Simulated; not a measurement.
Results of a calculation; reference values are marked as such.
Correlation energies from several functionals, in hartree. Species: Cn [Rn] 5f14 6d10 7s2; B2+ [He] 2s1; Cr [Ar] 3d5 4s1; Ne6+ [He] 2s2. Code: a radial shooting solver on a logarithmic mesh with Libxc functionals. Model: non-relativistic Kohn-Sham, LDA (Slater exchange, Perdew-Wang correlation), spin-polarised, spherical densities, point nucleus. Every spin shell is full or empty, so the densities are truly spherical. Functionals are evaluated on that one density, not self-consistently.

functional       Cn        B2+        Cr       Ne6+
PW92        -12.205   -0.18911   -1.9370   -0.33331
PZ          -12.223   -0.18828   -1.9269   -0.33262
PBE         -7.4196  -0.055281  -0.98272   -0.10362
LYP         -6.2583  -0.067102   -1.0085   -0.12908
P86         -8.2934  -0.057467   -1.1160   -0.13517
PW91        -7.9240  -0.065019   -1.0730   -0.12248
AM05        -11.581   -0.16542   -1.7751   -0.29250
Tao-Mo      -7.2912  -0.038283  -0.92340  -0.082012

Timing: 4 timed runs behind this needed 0.12 to 0.51 s of wall time each, on one thread (processor not recorded).
